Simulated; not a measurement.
Input (CAM-B3LYP/def2-TZVPD):

Input:
```yaml
crystal:
  periodic: [false, false, false]
  atoms:
    - {symbol: Sn, position_ang: [0.00000000, 0.00000000, 0.00000000]}
    - {symbol: H, position_ang: [-1.66831541, -0.27611574, 0.03087311]}
    - {symbol: H, position_ang: [1.07290792, -1.30689487, -0.03692895]}
    - {symbol: H, position_ang: [0.59540749, 1.58301061, 0.00605584]}
basis:
  gaussian:
    orbitals: def2-TZVPD
hamiltonian:
  xc: {name: CAM-B3LYP}
total_charge: 1
output: {forces: true}
```

End of the output:

```
integrals: 0.02 GiB planned
617 factors; their error is unknown
integrals: 0.05 GiB planned
257 factors; integrals over basis functions are off by at most 1.3e-5 eV
mean field: 0.23 GiB planned
mean field evaluation 1: about -5870.3477 eV, gradient 8.5e0 eV
mean field evaluation 2: about -5870.5531 eV, gradient 1.0e0 eV
mean field evaluation 4: about -5870.5571 eV, gradient 1.2e-1 eV
mean field evaluation 8: about -5870.6075 eV, gradient 1.7e-2 eV
mean field -5870.60754316 eV, -215.7408479705 hartree, gradient 9.3e-6 eV, S^2 0.000000; 0 other end points of the search recorded, 0 dependent functions left out
the calculation of the forces begins
reference -5870.60764821 eV, -215.7408518309 hartree; 12, 12 occupied and 71, 71 virtual orbitals, 617 factors
Total energy: -5870.60764821 eV, -215.7408518309 hartree
Atom 0 at     0.000000     0.000000     0.000000 Å, force     0.000073     0.000012    -0.000001 eV/Å
Atom 1 at    -1.668315    -0.276116     0.030873 Å, force     0.156972     0.025980    -0.002905 eV/Å
Atom 2 at     1.072908    -1.306895    -0.036929 Å, force    -0.100981     0.122928     0.003475 eV/Å
Atom 3 at     0.595407     1.583011     0.006056 Å, force    -0.056064    -0.148919    -0.000569 eV/Å
Dipole moment:     0.000000     0.000000    -0.000000 e Å
```
